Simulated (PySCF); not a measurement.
Removing the step error of a finite difference

System: C₃H₁₀BFOSi, singlet, geometry from GFN2-xTB, atoms displaced at random by about 0.03 Å a coordinate. Level: HF/STO-3G, gradient (PySCF). Sums are taken with unrounded values, so a last digit can differ.

Central differences of the energy along x of atom 3 gave a gradient component of -0.055651 Eh/bohr at step 0.05 and -0.058031 Eh/bohr at step 0.2 (atomic units).

Question: Extrapolate to zero step.

Answer: The leading error of a symmetric difference goes as h², so A(h) = A0 + c h². Then c = (-0.058031 - (-0.055651))/(0.2² - 0.05²) = -0.0634 (atomic units) and A0 = -0.055651 - c × 0.05² = -0.055493 Eh/bohr. The analytic value from the same program and level is -0.055492 Eh/bohr: the smaller step missed it by -0.000160, the extrapolation by -0.000001.
